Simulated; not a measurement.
Gas-phase electronic energies from the program, PBE0-D4/def2-TZVP geometries. CBS: MP2 limit from def2 TZ/QZ plus the TZ coupled-cluster correction, frozen cores. This one scheme is used for every species, atoms too. DFT in def2-TZVPP. No spin–orbit coupling; open shells (•) take unrestricted orbitals. Spin–orbit coupling would lower the free atoms: a little for F. Each species was taken in one conformer, which may not be the lowest.

Reaction (homolysis of the F–Si bond): `O=C=N[Si](F)(F)F` → F• + `O=C=N[Si](F)F`•

**Question.** What is ΔE at CCSD(T)/CBS? (Best estimate.)

**Answer.** Computed: +701.3 kJ/mol.

**Question.** What do these levels give: r2SCAN-D4, PBE0-D4, r2SCANh-D4, ωB97X-V, PBE, r2SCAN0, CAM-B3LYP, LC-ωPBE, RPA@PBE/def2-TZVPP, SCS-MP2/def2-TZVPP, HF/CBS(def2), CCSD/CBS(def2)? (Best estimate.)

**Answer.** The calculation gave: r2SCAN-D4 673.4, PBE0-D4 665.9, r2SCANh-D4 668.8, ωB97X-V 686.9, PBE 671.0, r2SCAN0 661.1, CAM-B3LYP 684.7, LC-ωPBE 677.6, RPA@PBE/def2-TZVPP 635.3, SCS-MP2/def2-TZVPP 697.4, HF/CBS(def2) 539.6, CCSD/CBS(def2) 694.2 kJ/mol.

Largest T1 diagnostic among the species: 0.016.

From BLYP to BHLYP (50 % exact exchange), in def2-TZVPP and without D4, ΔE moves by −6.2 kJ/mol: exact exchange takes away binding that semilocal exchange gives to molecules. At CCSD(T), def2-SVP lies −56.3 kJ/mol from the extrapolated value and def2-TZVPP −18.4 kJ/mol: correlation converges slowly with the basis, and small sets miss more of it in the bonded molecule than in its fragments. The D4 term adds +4.8 kJ/mol with B3LYP and +2.5 kJ/mol with PBE0; it sums over pairs of atoms, weighted by their polarisabilities, and B3LYP, whose exchange is more repulsive, gets the larger term.

B3LYP here is the variant with VWN-RPA as its local correlation; programs differ in this.

Wall times of runs on species here (6 to 7 atoms): LC-wPBE/def2-TZVPP single point, 2.5 s; r2SCAN-D4/def2-TZVPP single point (2 runs), 3.1 to 4.5 s each; r2SCANh-D4/def2-TZVPP single point (2 runs), 4 to 5.5 s each; CCSD(T)/def2-SVP single point (2 runs), 6 to 9.5 s each; PBE0-D4/def2-TZVP relaxation (2 runs), 22 to 33 s each; CCSD(T)/def2-TZVPP single point (2 runs), 1.9 to 4.6 min each. They ran on 4 threads of Arm Neoverse V2 (where recorded). Some hosts were shared with other jobs. The program was a development build.
